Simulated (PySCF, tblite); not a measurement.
Isomers of C4H8Cl4OSi, one GFN2-xTB conformer each. Single-point energies are computed at PBE0/pcSseg-1 (PySCF, gas phase, no added dispersion term), electronic only.

Task: Rank them by PBE0/pcSseg-1 energy, lowest first (kJ/mol).
A. `[CH3:1][O:2][C@@H:3]([CH3:4])[Si@@H:5]([Cl:6])[C:7]([Cl:8])([Cl:9])[Cl:10]` with C1–O2–C3–C4 80°, O2–C3–Si5–Cl6 76°
B. `[CH3:1][O:2][CH2:3][C@H:4]([CH2:5][Cl:6])[Si:7]([Cl:8])([Cl:9])[Cl:10]` with C1–O2–C3–C4 173°, O2–C3–C4–C5 80°, C3–C4–C5–Cl6 67°

Result: B (0.0), A (342.5).

GFN2-xTB itself gives, in the same order: 0.0, 248.4. Both levels put the same isomer lowest.

Task: Which frontier levels, dipoles and rotational constants go with these structures?

Result: 
```
                           SMILES  HOMO (eV, PBE0/pcSseg-1)  LUMO (eV)  dipole (D)        A, B, C (MHz)
      COC[C@H](CCl)[Si](Cl)(Cl)Cl                     -7.99       0.09        2.23  703.9, 486.1, 376.8
CO[C@@H](C)[Si@@H](Cl)C(Cl)(Cl)Cl                     -7.76      -0.83        2.96  869.2, 461.3, 372.7
```

Task: What happens when harmonic zero-point energies from GFN2-xTB frequencies are added?

Result: 
| SMILES | ZPE (kJ/mol) | electronic (kJ/mol) | with ZPE (kJ/mol) |
| --- | --- | --- | --- |
| COC[C@H](CCl)[Si](Cl)(Cl)Cl | 314.8 | 0.0 | 0.0 |
| CO[C@@H](C)[Si@@H](Cl)C(Cl)(Cl)Cl | 299.7 | 342.5 | 327.4 |

The zero-point energies span 15.1 kJ/mol. The order is unchanged.

Wall times with 18 atoms in the input: PBE0/pcSseg-1 NMR shielding in PySCF (2 runs), 79 s to 2 min each. They ran on one thread of Arm Neoverse N1 or Arm Neoverse V2. The times give a sense of scale. The hosts were shared with other jobs.
